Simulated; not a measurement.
bromotrifluoromethane (CBrF3), singlet, at a GFN2-xTB geometry. Base run: B3LYP/6-311G** in the program.

The program was given this input:
Input:
```yaml
crystal:
  periodic: [false, false, false]
  atoms:
    - {symbol: F, position_ang: [-1.25521109, -0.59016274, -1.10733380]}
    - {symbol: C, position_ang: [-0.81788382, 0.01960982, -0.02293889]}
    - {symbol: F, position_ang: [-1.31527921, -0.58708967, 1.03701563]}
    - {symbol: F, position_ang: [-1.24067541, 1.26863000, -0.03657222]}
    - {symbol: Br, position_ang: [1.12022270, -0.02685878, 0.03141848]}
basis:
  gaussian:
    orbitals: 6-311G__.json
hamiltonian:
  xc: b3lyp
```
The basis file holds 6-311G** in the JSON format of the Basis Set Exchange.

Variants of this job, named by their change:

```tsv
change	basis functions	E (Eh)
base	116	-2911.86940
basis = cc-pVTZ-DK; relativity = spin-free X2C; nucleus = Gaussian	163	-2944.33805
basis = cc-pVTZ-DK; relativity = spin-free X2C	163	-2944.35908
basis = jorge-DZP-DKH; relativity = spin-free X2C	103	-2944.16019
basis = jorge-DZP-DKH; relativity = spin-free X2C; nucleus = Gaussian	103	-2944.14156
basis = x2c-TZVPall; relativity = none	172	-2896.02828
basis = x2c-TZVPall; relativity = spin-free X2C; nucleus = Gaussian	172	-2944.35320
basis = x2c-TZVPall; relativity = spin-free X2C	172	-2944.37097
basis = cc-pVTZ-DK; relativity = none	163	-2890.46415
basis = jorge-DZP-DKH; relativity = none	103	-2904.19790
```

Totals shift with the method and basis; they matter in differences.

The program warned in this series: the basis is contracted for relativity, which the run leaves out.

Basis sets contracted for a relativistic Hamiltonian are a mismatch without it, so the rows without relativity aren't non-relativistic limits. No row has spin-orbit coupling; sets with core potentials leave out the core electrons.
